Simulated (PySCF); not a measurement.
# Partial charges of methylarsine

Compound: methylarsine, CH5As.
SMILES with atom numbers: `[CH3:1][AsH2:2]` (hydrogens: H3, H4, H5 on C1; H6, H7 on As2)

Structure used (PBE0-D3(BJ)/def2-SVP), in Å, numbered top down from 1:
```xyz
7
CH5As angstrom
C     -0.758   -0.140   -0.071
As     1.115    0.046   -0.663
H     -1.375    0.576   -0.632
H     -1.103   -1.155   -0.316
H     -0.885    0.035    1.005
H      1.388    1.343    0.095
H      1.716   -0.797    0.459
```

Density: PBE0/pcSseg-1 (PySCF); schemes: Mulliken, IAO, Hirshfeld and ESP-fitted. Isolated species at its PBE0-D3(BJ)/def2-SVP geometry, gas phase. The calculation is non-relativistic, for arsenic too.

At which atom do the 4 schemes differ most?

At C1: from -0.600 (IAO) to -0.082 e (ESP-fitted), 0.518 e apart.

Which atoms carry the highest charge in the Mulliken, IAO, Hirshfeld and ESP-fitted schemes?

The schemes don't all agree: Mulliken H5 (+0.146); IAO As2 (+0.218); Hirshfeld As2 (+0.123); ESP-fitted H3 and H4 (+0.070).

Tabulate the Mulliken, IAO, Hirshfeld and ESP-fitted charges.

In e:

```
atom                  environment  Mulliken     IAO  Hirshfeld  ESP-fitted
  C1                methyl carbon    -0.447  -0.600     -0.171      -0.082
 As2  arsenic bonded to C and 2 H    -0.064  +0.218     +0.123      -0.192
  H3              methyl hydrogen    +0.142  +0.153     +0.041      +0.070
  H4              methyl hydrogen    +0.142  +0.153     +0.041      +0.070
  H5              methyl hydrogen    +0.146  +0.152     +0.041      +0.018
  H6              hydrogen on As2    +0.040  -0.038     -0.037      +0.057
  H7              hydrogen on As2    +0.040  -0.038     -0.037      +0.059
```

Mean size of the charges over all atoms: IAO 0.193 e, Mulliken 0.146 e, ESP-fitted 0.078 e, Hirshfeld 0.070 e. Each set sums to the total charge, 0, to within 0.001 e. The Mulliken scheme gives each basis function's population to the atom it is centred on and halves the overlap population of two atoms between them.

Sum the charges by element, for elements with more than one atom.

```json
{"element": "H", "atoms": "5", "Mulliken": "+0.511", "IAO": "+0.382", "Hirshfeld": "+0.047", "ESP-fitted": "+0.275"}
```

How many electrons does the Mulliken scheme count on C1?

Z − q = 6 − (-0.447) = 6.447.

The run behind these numbers computed NMR shieldings as well. The run took 3.5 s (grids of density and orbitals included) on AMD EPYC 9B45, one thread, no GPU, shared host with 96 logical CPUs at a one-minute load of 16, and the process peaked at 0.37 GiB of memory.
